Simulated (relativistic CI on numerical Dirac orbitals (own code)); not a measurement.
## Calculated levels, Es21+

Method of calculation: Dirac-Coulomb-Breit CI, orbitals from a KLI potential per configuration, model QED (radiative potential, 1s self-energy scaled to tabulated hydrogen-like ionisation energies), unscaled Slater integrals (own radial code, finite nucleus).

CI space (outside the closed core [Kr] 4d10 4f14): 5s²5p⁶5d¹⁰, 5s²5p⁶5d⁹5f, 5s²5p⁶5d⁹6s, 5s²5p⁶5d⁹5g, 5s²5p⁵5d¹⁰5f, 5s²5p⁶5d⁹6p, 5s²5p⁶5d⁹6d, 5s²5p⁵5d¹⁰5g, 5s5p⁶5d¹⁰5f. Double excitations out of closed p, d and f shells are left out; levels of such configurations are missing from the list, as are those of other unlisted configurations, and high levels can miss mixing partners.

```
No.  Configuration  Term  J  E (cm⁻¹)    %  Next component (%)  Landé g  Lifetime (s)
  1     5s²5p⁶5d¹⁰    ¹S  0         0  100                                           
  2    5s²5p⁶5d⁹6s    ³D  3   1037642  100                        1.332              
  3    5s²5p⁶5d⁹6s    ¹D  2   1046455   54               46 ³D    1.074      1.22e-07
  4    5s²5p⁶5d⁹5f   ³P°  0   1099785  100                                   7.40e+05
  5    5s²5p⁶5d⁹5f   ³P°  1   1112796   82              18 ³D°    1.321      1.19e-09
  6    5s²5p⁶5d⁹5f   ³H°  5   1135069   59              38 ¹H°    1.024      5.62e+04
  7    5s²5p⁶5d⁹5f   ³D°  2   1135120   49              39 ³P°    1.232      7.60e-07
  8    5s²5p⁶5d⁹5f   ³H°  6   1149526  100                        1.165      2.51e-02
  9    5s²5p⁶5d⁹5f   ³F°  3   1150443   58              27 ³D°    1.106      5.25e-07
 10    5s²5p⁶5d⁹5f   ³G°  4   1154663   47              20 ¹G°    1.032      2.53e-05
 11    5s²5p⁶5d⁹5f   ¹D°  2   1157670   51              28 ³F°    1.003      6.90e-06
 12    5s²5p⁶5d⁹6s    ³D  1   1164106  100                        0.496      2.61e-05
 13    5s²5p⁶5d⁹6s    ³D  2   1170194   54               46 ¹D    1.088      9.73e-08
 14    5s²5p⁶5d⁹5f   ³F°  4   1174569   62              32 ¹G°    1.144      4.31e-06
 15    5s²5p⁶5d⁹5f   ³G°  5   1183809   79              19 ¹H°    1.158      2.62e-03
 16    5s²5p⁶5d⁹5f   ¹F°  3   1190474   42              41 ³D°    1.096      3.03e-06
 17    5s²5p⁶5d⁹5f   ³D°  1   1209293   80              17 ³P°    0.684      8.79e-12
 18    5s²5p⁶5d⁹5f   ³H°  4   1256571   78              17 ¹G°    0.845      3.21e-05
 19    5s²5p⁶5d⁹5f   ¹D°  2   1263696   48              25 ³F°    1.034      2.62e-08
 20    5s²5p⁶5d⁹5f   ³D°  2   1277990   47              34 ³F°    1.058      2.35e-08
 21    5s²5p⁶5d⁹5f   ¹H°  5   1289858   43              39 ³H°    1.046      2.86e-05
 22    5s²5p⁶5d⁹5f   ³G°  3   1290858   71              15 ³F°    0.840      7.64e-09
 23    5s²5p⁶5d⁹5f   ¹F°  3   1305646   42              29 ³D°    1.117      1.03e-09
 24    5s²5p⁶5d⁹5f   ³G°  4   1307729   47              31 ¹G°    1.071      8.97e-07
 25    5s²5p⁶5d⁹6p   ³P°  2   1310033   53              32 ³D°    1.308      6.90e-11
 26    5s²5p⁶5d⁹6p   ³F°  3   1315018   42              31 ¹F°    1.105      7.39e-11
 27    5s²5p⁶5d⁹6p   ³F°  2   1436707   77              17 ¹D°    0.757      6.84e-11
 28    5s²5p⁶5d⁹6p   ³D°  1   1438805   42              27 ¹P°    0.873      1.13e-11
 29    5s²5p⁶5d⁹5f   ¹P°  1   1520721   84   7 5s²5p⁶5d⁹6p ³D°    0.983      1.43e-13
 30    5s²5p⁶5d⁹6p   ³F°  4   1573961  100                        1.249      9.01e-12
```

Energies count from the lowest computed level; ° marks odd parity; lifetimes are radiative, by E1, M1, E2, M2, E3 decay to levels of this space only; some are left blank where a channel outside the calculation adds to the decay or the decay crosses a small, uncertain gap.

The mean weight of the leading LS term, summed over parents, in these 30 levels is 66 %, and that of the leading jj configuration (from the same eigenvectors) 89 %, so jj coupling describes them better and the LS labels are nominal.

At this charge energies of transitions that change n are usually good to better than 1 %, and those within a shell (Δn = 0) to a few per cent.

LS names give the leading component of a level, which can be under half, so a name can repeat, a term be missing and a line seem to break the LS rules.

Timing: the calculation behind this took 1.3 s on one thread of Arm Neoverse N1. The host was shared with other jobs.
